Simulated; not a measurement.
Species: H4AlSi, SMILES `[AlH-][SiH3]` (charge -1, multiplicity 1).

Question: Give a relaxed geometry from B3LYP-D3(BJ)/def2-TZVPD.

Answer: Several could match; the one computed here: the end point of this relaxation (other conformers can exist; outside a Z-matrix the atoms follow the SMILES, hydrogens last).
Bonds (Å): Al1–Si2 2.612, Al1–H3 1.683, Si2–H4 1.515, Si2–H5 1.515, Si2–H6 1.514. Angles (°): Si2–Al1–H3 87.7, Al1–Si2–H4 116.4, Al1–Si2–H5 115.9, Al1–Si2–H6 118.9, H4–Si2–H5 101.6, H4–Si2–H6 100.6, H5–Si2–H6 100.6.
